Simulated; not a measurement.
Input (CCSD(T,full)/cc-pwCVTZ): A basis named .json is the Basis Set Exchange file of that set.

Input:
```yaml
crystal:
  periodic: [false, false, false]
  atoms:
    - {symbol: F, position_ang: [2.27473807, -0.27201736, -0.01841880]}
    - {symbol: B, position_ang: [1.06402718, -0.12723833, -0.00861554]}
    - {symbol: B, position_ang: [-0.68855888, 0.08233914, 0.00557533]}
    - {symbol: F, position_ang: [-1.10369992, 1.29599113, 0.10199446]}
    - {symbol: F, position_ang: [-1.37963165, -0.99902978, -0.08188666]}
basis:
  gaussian:
    orbitals: cc-pwCVTZ.json
total_charge: 1
magnetization: {spin_polarized: false}
correlation: {method: ccsd_t, frozen_orbitals: {B: 0, F: 0}}
```

Output:

```
WARN dft: RAYON_NUM_THREADS=1 ignored (pool sized by the plan → 1); use --threads N
Functional definition: HF
integrals: 0.96 GiB planned
1319 factors; integrals over basis functions are off by at most 1.4e-3 eV
mean field: 0.74 GiB planned
mean field evaluation 1: about -9453.5791 eV, gradient 6.6e1 eV
mean field evaluation 2: about -9453.8425 eV, gradient 6.6e1 eV
mean field evaluation 4: about -9460.3449 eV, gradient 2.7e0 eV
mean field evaluation 8: about -9460.4106 eV, gradient 2.2e-1 eV
mean field evaluation 16: about -9453.5792 eV, gradient 6.6e1 eV
mean field -9460.41075383 eV, -347.6636827066 hartree, gradient 2.6e-6 eV, S^2 0.000000; 0 other end points of the search recorded, 0 dependent functions left out
reference -9460.41075383 eV, -347.6636827066 hartree; 18, 18 occupied and 197, 197 virtual orbitals, 1319 factors
second order -31.76310310 eV of doubles, -0.00000000 eV of singles
coupled cluster: 1.94 GiB planned
cycle   1  -31.37983177 eV  change    3.8e-1 eV  update   1.2e-1
cycle   2  -31.96436071 eV  change   -5.8e-1 eV  update   3.6e-2
cycle   3  -32.11704599 eV  change   -1.5e-1 eV  update   2.0e-2
cycle   4  -32.08349356 eV  change    3.4e-2 eV  update   4.9e-3
cycle   5  -32.07652390 eV  change    7.0e-3 eV  update   2.1e-3
cycle   6  -32.07870353 eV  change   -2.2e-3 eV  update   7.1e-4
cycle   7  -32.07894263 eV  change   -2.4e-4 eV  update   2.0e-4
cycle   8  -32.07877267 eV  change    1.7e-4 eV  update   7.0e-5
cycle   9  -32.07876335 eV  change    9.3e-6 eV  update   2.1e-5
perturbative correction -0.89540113 eV, -0.0329053846 hartree
Total energy: -9493.38491831 eV, -348.8754609005 hartree
```
